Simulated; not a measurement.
The numbers below are computed, except where a source is named.
Problem. Isoelectronic series with 16 electrons, each ion in its NIST ground configuration. Code: a radial shooting solver on a logarithmic mesh with Libxc functionals. Model: Dirac Kohn-Sham, PBE, spin-unpolarised, spherical densities, point nucleus; open shells fill j = l - 1/2 first. Total energies (hartree) and orbital eigenvalues (eV):

| ion | configuration | E (hartree) | 3p3/2 | 3p1/2 | 3s1/2 |
|---|---|---|---|---|---|
| S | [Ne] 3s2 3p4 | -399.04893 | -6.9707 | -7.0544 | -17.2435 |
| Cr8+ | [Ne] 3s2 3p4 | -1028.21674 | -199.0069 | -200.4084 | -229.9863 |
| Ge16+ | [Ne] 3s2 3p4 | -1967.26614 | -590.7911 | -597.3033 | -646.7980 |
| Zr24+ | [Ne] 3s2 3p4 | -3225.15628 | -1179.170 | -1198.768 | -1268.987 |
| Ba40+ | [Ne] 3s2 3p4 | -6754.5780 | -2951.924 | -3048.625 | -3164.181 |
| Gd48+ | [Ne] 3s2 3p4 | -9067.5995 | -4141.986 | -4323.141 | -4464.231 |
| Hf56+ | [Ne] 3s2 3p4 | -11785.6302 | -5539.618 | -5856.070 | -6025.442 |
| Hg64+ | [Ne] 3s2 3p4 | -14951.2219 | -7149.614 | -7674.870 | -7876.180 |
| Ra72+ | [Ne] 3s2 3p4 | -18623.0939 | -8977.530 | -9817.311 | -10055.52 |
| Cm80+ | [Ne] 3s2 3p4 | -22885.3100 | -11029.65 | -12337.03 | -12619.10 |
| Rf88+ | [Ne] 3s2 3p4 | -27864.9947 | -13312.88 | -15314.05 | -15650.18 |

Estimate the row of Cd32+ ([Ne] 3s2 3p4).

Solution. E (hartree) -4814.99732; 3p3/2 -1965.405; 3p1/2 -2012.201; 3s1/2 -2104.303.

Run times: 12 timed runs behind this took 0.09 to 0.1 s of wall time each (median 0.1 s), on one thread (processor not recorded).
